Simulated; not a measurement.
All-electron atom: the dubnium ion Db5+ in [Rn] 5f14.

Method: scalar-relativistic Kohn-Sham, SCAN, spin-polarised, spherical densities, finite nucleus; meta-GGA in the generalised Kohn-Sham scheme; Fermi nuclear charge, rms radius 5.96 fm (estimated from 0.836 A^(1/3) + 0.57 fm); computed with a radial shooting solver on a logarithmic mesh with Libxc functionals.

Energy parts (hartree):
| part | energy |
|---|---|
| total | -39449.4663 |
| kinetic | 49657.9531 |
| electron-nucleus | -102655.1374 |
| Hartree | 14150.6775 |
| exchange-correlation | -602.9594 |

Orbitals (lengths in bohr, moments of r in powers of bohr; <r^-3> diverges for s and p1/2):
orbital,occ.,eigenvalue (hartree),<r^-3>,<r^2>
1s,2,-5947.605,-,0.0001756
2s,2,-1176.984,-,0.002573
2p,6,-922.6834,85430,0.002514
3s,2,-311.4875,-,0.01658
3p,6,-242.7139,21880,0.01899
3d,10,-194.9023,2101,0.01608
4s,2,-87.20038,-,0.07460
4p,6,-64.83046,6162,0.09104
4d,10,-46.52235,553.3,0.09835
4f,14,-28.66896,128.7,0.09113
5s,2,-22.42336,-,0.2979
5p,6,-15.17141,1646,0.3889
5d,10,-8.72322,127.6,0.5134
5f,14,-2.83278,18.35,0.9285
6s,2,-5.01273,-,1.372
6p,6,-3.27568,271.7,2.105

The highest occupied level is 5f at -77.084 eV. The electron density at the nucleus is 2.136e+07 e/bohr^3 (large components only). Summed over all electrons, <r^2> = 39.72 bohr^2, which gives a Langevin (diamagnetic) susceptibility term of -31.5 x 10^-6 cm^3/mol. For comparison, the ionisation energy in NIST's Atomic Spectra Database is 86 eV (theoretical). In exact Kohn-Sham theory the highest level is minus the ionisation energy, but local and semilocal functionals leave it too shallow, through self-interaction and a potential that decays too fast; potentials with the right tail come closer.

Beside tabulated values, note that scalar-relativistic runs lack spin-orbit coupling.

The calculation behind this needed 0.31 s on one thread (processor not recorded).
